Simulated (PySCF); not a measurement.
## Two-component Hartree-Fock for Bh¹⁰³⁺ (bohrium, charge +103)

Start: [He] 2s2. Calculated with PySCF 2.14 in an uncontracted even-tempered set (16 s from 30 bohr⁻², ratio 2.6; 14 p from 39 bohr⁻², ratio 2.6; 7 d from 40 bohr⁻², ratio 2.8; 4 f from 740 bohr⁻², ratio 2.8): generalised Hartree-Fock with the X2C-1e Hamiltonian and a Gaussian nucleus; spin-orbit coupling (SO) screened by Boettger's factors.

```json
{"spinor shell": "1s1/2", "electrons": "2", "ε, screened SO (eV)": "-186278.8", "weight of nominal j (screened SO)": "1.000", "rms radius, screened SO (bohr)": "0.0118"}
{"spinor shell": "2s1/2", "electrons": "2", "ε, screened SO (eV)": "-47912.5", "weight of nominal j (screened SO)": "1.000", "rms radius, screened SO (bohr)": "0.0468"}
```

```tsv
quantity	screened SO
E (hartree)	-17462.42057
M_J	0
⟨J²⟩	0.000
⟨L²⟩	0.000
⟨S²⟩	0.000
```

Breit and QED terms are absent; they matter most for the inner s and p1/2 levels.

Densities and radii are taken from the X2C orbitals without a picture-change correction, which distorts them close to the nucleus.
